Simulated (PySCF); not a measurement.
Zero-point energy (kcal/mol) of eight silicon and germanium compounds: PBE-D3(BJ) beside B3LYP-D3(BJ), computed with PySCF for isolated molecules in the bases named; differences from unrounded values. The eight are the first of their class met in an unordered collection, after screening for sound electronic states; none was chosen by its value. Each level has its own optimised geometry.

```csv
molecule,basis,B3LYP-D3(BJ)
"C3H8Si, SMILES C=C[SiH2]C",def2-SVP,59.96
"C2H8FNSi2, SMILES [SiH2]([Si@@H](F)N)C=C",def2-SVP,61.21
"Si(H)(F)(Me)(OMe) (C2H7FOSi), SMILES CO[SiH](C)F",def2-SVP,56.91
"C4H7ClSi, SMILES CC([SiH3])=C=CCl",def2-SVP,56.66
"Si(CCH)2(H)(Me) (C₅H₆Si), SMILES C#C[SiH](C)C#C",def2-SVP,52.77
"C4H10Si2, SMILES C=C[SiH2]/C=C/[SiH3]",def2-SVP,73.28
"C3H5ClSi, SMILES C#C[Si@@H](C)Cl",def2-SVP,41.75
"C2H8FNSi2, SMILES C(=C)[Si@@H](F)N[SiH3]",def2-SVP,60.44
```

### Question
Estimate the PBE-D3(BJ) values and say how PBE-D3(BJ) differs from B3LYP-D3(BJ) over the set. (The exact figures need the calculation; the answer reports its results.)

### Answer

```
molecule                                          PBE-D3(BJ)  difference
------------------------------------------------  ----------  ----------
C3H8Si, SMILES C=C[SiH2]C                              58.35       -1.61
C2H8FNSi2, SMILES [SiH2]([Si@@H](F)N)C=C               59.48       -1.73
Si(H)(F)(Me)(OMe) (C2H7FOSi), SMILES CO[SiH](C)F       55.37       -1.54
C4H7ClSi, SMILES CC([SiH3])=C=CCl                      55.00       -1.66
Si(CCH)2(H)(Me) (C₅H₆Si), SMILES C#C[SiH](C)C#C        51.25       -1.52
C4H10Si2, SMILES C=C[SiH2]/C=C/[SiH3]                  71.08       -2.20
C3H5ClSi, SMILES C#C[Si@@H](C)Cl                       40.59       -1.16
C2H8FNSi2, SMILES C(=C)[Si@@H](F)N[SiH3]               58.61       -1.83
```
PBE-D3(BJ) lies below B3LYP-D3(BJ) in 8 and above it in 0 of the eight; the mean signed difference is -1.66 and the largest -2.20 kcal/mol.
